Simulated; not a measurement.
Born–Oppenheimer molecular dynamics of CH$_{2}$BSSi (6 atoms, charge 0, multiplicity 2). It starts at the highest image of a converged band. Of that band: The profile has 2 maxima (images 3, 5) with wells between them (image 4): this band takes more than one step, which may be the mechanism or a detour left from its start path. Neighbouring images differ by up to 1.4 eV, so the band resolves the path poorly. A vibrational analysis at the climbing image gives one clearly imaginary mode, 1091i cm⁻¹: a first-order saddle point.

Computed with an electronic-structure code, UKS LDA/def2-SVP.

```json
{
  "ensemble": "NVE (velocity Verlet)",
  "time step": "0.5 fs",
  "steps asked": "200",
  "starting velocities drawn for": "100 K",
  "seed": "7602"
}
```

First frame:

```xyz
6
Properties=species:S:1:pos:R:3
Si 0.297 1.595 -0.069
C -0.066 -0.084 -0.258
B 0.045 -1.523 -0.347
S 0.118 -3.155 -0.450
H -0.950 2.471 -0.066
H 0.556 0.696 1.190
```

(1) What does the run give?

(2) What happens to the structure?

(3) How do temperature and energy run in time?

## Answers

(1) All steps were run.

```json
{
  "steps done": "200",
  "time covered": "100 fs",
  "mean temperature over the second half": "1672 K",
  "spread of the potential energy over the second half": "35.8 meV per atom",
  "mean potential energy of the second half above the start": "-135.6 meV per atom"
}
```

The conserved energy stayed within 0.93 meV per atom of its start (net change -0.28 meV per atom), so the integration is sound. The kinetic energy rose, since the run started high on the potential surface and went downhill. A run of 0.1 ps of so small a system gives no equilibrium averages.

(2) Between its relaxed ends the band would form Si1–H6 and break C2–H6. These pairs go: Si1–H6 1.57 → 2.25 Å, C2–H6 1.76 → 1.21 Å. In the last frame they stand as before the step (other bonds may differ from the relaxed reactants and products). It ends as one piece, CH2BSSi. Pairs count as bonded within 1.25 times the sum of covalent radii (0.12 Å more for H–H). This is one draw of velocities; another would differ in detail.

(3) 
```tsv
time (fs)	T (K)	potential energy less start (eV)	conserved less start (meV/atom)
0.0	100	0.000	0.00
5.0	81	0.010	0.00
10.0	55	0.023	0.00
15.0	54	0.024	0.01
20.0	224	-0.064	0.05
25.0	1377	-0.661	-0.21
30.0	1619	-0.789	-0.54
35.0	637	-0.277	0.12
40.0	1077	-0.508	-0.38
45.0	1855	-0.910	-0.45
50.0	1778	-0.868	-0.04
55.0	1597	-0.772	0.28
60.0	969	-0.449	0.11
65.0	1721	-0.841	-0.49
70.0	2430	-1.207	-0.45
75.0	1929	-0.946	-0.09
80.0	1299	-0.620	0.06
85.0	915	-0.420	0.16
90.0	1981	-0.977	-0.67
95.0	2011	-0.990	-0.30
100.0	1614	-0.784	-0.28
```

Run time: 110 s on 2 threads of Intel(R) Xeon(R) Platinum 8488C (Sapphire Rapids) (shared host), peak memory 0.16 GiB.
